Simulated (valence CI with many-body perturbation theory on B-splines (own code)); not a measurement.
# E1 transitions of Bk90+

Method: valence CI with perturbative core correlation (CI+MBPT): five valence electrons over a frozen Dirac-Fock core [He], a basis of 11 s, 11 p, 10 d, 8 f, 5 g, 2 h functions for each j, with the one-electron correlation potential Σ1 (screened to all orders), the two-electron term Σ2, the three-electron term Σ3, Breit, model QED; selected single and double excitations, second order for the rest, scaled by the run's own slope (own B-spline code, finite nucleus).

No measured spectrum was set against this ion. As an estimate, large intervals hold to a few tenths of a per cent, small ones and those within an open d or f shell to about a per cent. Among the levels kept, up to 7600 cm⁻¹ of a level comes from second order outside the variational space, and about a tenth of that is noise between levels of different J, which matters for small intervals.

Lines 1 to 50 of 600 in falling wavelength, among levels below 27291 eV, chosen from the strongest by gf and those to the six lowest levels. Wavelengths and rates use the calculated energies. Electric multipoles are in the length gauge, E1 and E2 with the static RPA response of the core. Weak lines are less certain than strong ones. Lines between different terms over intervals too small for the method are left out, as are lines whose strength nearly cancels. The highest levels of a list are the least certain.

Levels are named by their leading jj configuration (3d3/2^4 stands for four electrons in 3d with j = 3/2), which in mixed levels can hold well under half, so a name can repeat and another be missing. Letters in brackets count levels of one name in rising energy.

```
λ vac (Å)                               Upper                               Lower   A (s⁻¹)  S (a.u.)
     1582        (2s^2 2p1/2^2 6h11/2) J=11/2          (2s^2 2p1/2^2 6g9/2) J=9/2  2.48e+07  5.82e-01
     1043          (2s^2 2p1/2^2 6h9/2) J=9/2          (2s^2 2p1/2^2 6g7/2) J=7/2  8.47e+07  4.74e-01
    977.1          (2s^2 2p1/2^2 6g9/2) J=9/2          (2s^2 2p1/2^2 6f7/2) J=7/2  1.87e+08  8.60e-01
    666.5          (2s^2 2p1/2^2 6p1/2) J=1/2             (2s^2 2p1/2^2 6s) J=1/2  6.44e+08  1.88e-01
    582.7          (2s^2 2p1/2^2 6g7/2) J=7/2          (2s^2 2p1/2^2 6f5/2) J=5/2  8.47e+08  6.62e-01
    575.4          (2s^2 2p1/2^2 5g9/2) J=9/2          (2s^2 2p1/2^2 5f7/2) J=7/2  2.86e+08  2.68e-01
    466.4          (2s^2 2p1/2^2 6f7/2) J=7/2          (2s^2 2p1/2^2 6d5/2) J=5/2  2.22e+09  8.90e-01
    377.6          (2s^2 2p1/2^2 5p1/2) J=1/2             (2s^2 2p1/2^2 5s) J=1/2  1.62e+09  8.63e-02
    343.1          (2s^2 2p1/2^2 5g7/2) J=7/2          (2s^2 2p1/2^2 5f5/2) J=5/2  1.29e+09  2.07e-01
    269.3          (2s^2 2p1/2^2 5f7/2) J=7/2          (2s^2 2p1/2^2 5d5/2) J=5/2  4.75e+09  3.66e-01
    238.4          (2s^2 2p1/2^2 6f5/2) J=5/2          (2s^2 2p1/2^2 6d3/2) J=3/2  1.55e+10  6.20e-01
    211.7          (2s^2 2p1/2^2 6d5/2) J=5/2          (2s^2 2p1/2^2 6p3/2) J=3/2  2.57e+10  7.22e-01
    198.9      (2s^2 2p1/2 2p3/2 4p1/2) J=5/2     (2s^2 2p1/2 2p3/2 4s) J=3/2 [b]  2.16e+09  5.04e-02
    192.4      (2s^2 2p1/2 2p3/2 4p1/2) J=1/2     (2s^2 2p1/2 2p3/2 4s) J=3/2 [a]  3.99e+09  2.81e-02
    190.1      (2s^2 2p1/2 2p3/2 4p1/2) J=5/2         (2s^2 2p1/2 2p3/2 4s) J=5/2  2.23e+09  4.54e-02
    189.2          (2s^2 2p1/2^2 4p1/2) J=1/2             (2s^2 2p1/2^2 4s) J=1/2  4.80e+09  3.21e-02
    178.9  (2s^2 2p1/2 2p3/2 4p1/2) J=3/2 [a]     (2s^2 2p1/2 2p3/2 4s) J=3/2 [a]  2.75e+09  3.11e-02
    147.7  (2s^2 2p1/2 2p3/2 4p1/2) J=3/2 [b]         (2s^2 2p1/2 2p3/2 4s) J=5/2  6.70e+09  4.26e-02
    145.4          (2s^2 2p1/2^2 4f7/2) J=7/2          (2s^2 2p1/2^2 4d5/2) J=5/2  8.22e+09  9.97e-02
    136.9          (2s^2 2p1/2^2 5f5/2) J=5/2          (2s^2 2p1/2^2 5d3/2) J=3/2  3.35e+10  2.55e-01
    121.9          (2s^2 2p1/2^2 5d5/2) J=5/2          (2s^2 2p1/2^2 5p3/2) J=3/2  6.11e+10  3.28e-01
    101.5      (2s 2p1/2 2p3/2^2 3p1/2) J=7/2     (2s 2p1/2 2p3/2^2 3s) J=5/2 [b]  4.37e+09  1.81e-02
    88.59       (2p1/2^2 2p3/2^2 3p1/2) J=5/2          (2p1/2^2 2p3/2^2 3s) J=3/2  6.87e+09  1.41e-02
    83.79      (2s^2 2p1/2 2p3/2 3p1/2) J=5/2     (2s^2 2p1/2 2p3/2 3s) J=3/2 [b]  7.54e+09  1.31e-02
    78.99       (2p1/2^2 2p3/2^2 3p1/2) J=5/2          (2p1/2^2 2p3/2^2 3s) J=5/2  8.75e+09  1.28e-02
    78.63       (2p1/2^2 2p3/2^2 3p1/2) J=3/2          (2p1/2^2 2p3/2^2 3s) J=5/2  1.50e+10  1.44e-02
    77.77      (2s^2 2p1/2 2p3/2 3p1/2) J=5/2         (2s^2 2p1/2 2p3/2 3s) J=5/2  8.59e+09  1.20e-02
    74.27      (2s 2p1/2 2p3/2^2 3p1/2) J=7/2         (2s 2p1/2 2p3/2^2 3s) J=7/2  9.47e+09  1.53e-02
    73.79  (2s 2p1/2 2p3/2^2 3p1/2) J=3/2 [a]     (2s 2p1/2 2p3/2^2 3s) J=5/2 [a]  1.74e+10  1.38e-02
    70.71          (2s^2 2p3/2^2 3p1/2) J=5/2             (2s^2 2p3/2^2 3s) J=3/2  1.34e+10  1.40e-02
    70.00      (2s 2p1/2^2 2p3/2 3p1/2) J=5/2         (2s 2p1/2^2 2p3/2 3s) J=5/2  1.29e+10  1.31e-02
    69.52          (2s^2 2p1/2^2 4f5/2) J=5/2          (2s^2 2p1/2^2 4d3/2) J=3/2  6.76e+10  6.72e-02
    68.93  (2s 2p1/2^2 2p3/2 3p1/2) J=3/2 [a]         (2s 2p1/2^2 2p3/2 3s) J=5/2  2.22e+10  1.43e-02
    68.85  (2s 2p1/2 2p3/2^2 3p1/2) J=5/2 [a]     (2s 2p1/2 2p3/2^2 3s) J=5/2 [a]  1.14e+10  1.10e-02
    64.61          (2s^2 2p3/2^2 3p1/2) J=5/2             (2s^2 2p3/2^2 3s) J=5/2  1.52e+10  1.22e-02
    64.50          (2s^2 2p3/2^2 3p1/2) J=3/2             (2s^2 2p3/2^2 3s) J=5/2  2.63e+10  1.39e-02
    63.79          (2s^2 2p1/2^2 6d3/2) J=3/2          (2s^2 2p1/2^2 6p1/2) J=1/2  7.36e+11  3.77e-01
    61.91          (2s^2 2p1/2^2 6p3/2) J=3/2             (2s^2 2p1/2^2 6s) J=1/2  8.29e+11  3.88e-01
    61.61          (2s^2 2p1/2^2 4d5/2) J=5/2          (2s^2 2p1/2^2 4p3/2) J=3/2  1.71e+11  1.19e-01
    55.61  (2s 2p1/2 2p3/2^2 3p1/2) J=3/2 [d]     (2s 2p1/2 2p3/2^2 3s) J=5/2 [c]  2.71e+10  9.20e-03
    52.27  (2s^2 2p1/2 2p3/2 3p1/2) J=3/2 [b]         (2s^2 2p1/2 2p3/2 3s) J=5/2  3.77e+10  1.06e-02
    51.79  (2s 2p1/2 2p3/2^2 3p1/2) J=5/2 [b]         (2s 2p1/2 2p3/2^2 3s) J=7/2  4.22e+10  1.74e-02
    36.38          (2s^2 2p1/2^2 5d3/2) J=3/2          (2s^2 2p1/2^2 5p1/2) J=1/2  1.80e+12  1.71e-01
    35.29          (2s^2 2p1/2^2 5p3/2) J=3/2             (2s^2 2p1/2^2 5s) J=1/2  2.10e+12  1.82e-01
    27.49  (2s^2 2p1/2 2p3/2 3d5/2) J=5/2 [a]  (2s^2 2p1/2 2p3/2 3p3/2) J=5/2 [b]  7.64e+10  4.70e-03
    27.28  (2s^2 2p1/2 2p3/2 3d5/2) J=3/2 [b]  (2s^2 2p1/2 2p3/2 3p3/2) J=1/2 [b]  2.02e+11  8.07e-03
    27.05      (2s^2 2p1/2 2p3/2 3d5/2) J=1/2  (2s^2 2p1/2 2p3/2 3p3/2) J=1/2 [b]  2.19e+11  4.27e-03
    26.95  (2s 2p1/2^2 2p3/2 3d5/2) J=5/2 [a]  (2s 2p1/2^2 2p3/2 3p3/2) J=5/2 [a]  1.27e+11  7.34e-03
    26.69      (2s 2p1/2^2 2p3/2 3d5/2) J=9/2      (2s 2p1/2^2 2p3/2 3p3/2) J=7/2  4.38e+11  4.11e-02
    26.65  (2s 2p1/2^2 2p3/2 3d5/2) J=7/2 [a]  (2s 2p1/2^2 2p3/2 3p3/2) J=5/2 [a]  3.66e+11  2.73e-02
```

Run time: the run behind this needed 4.1 min of wall time on one thread of Arm Neoverse N1. The host was shared, so the time is rough.
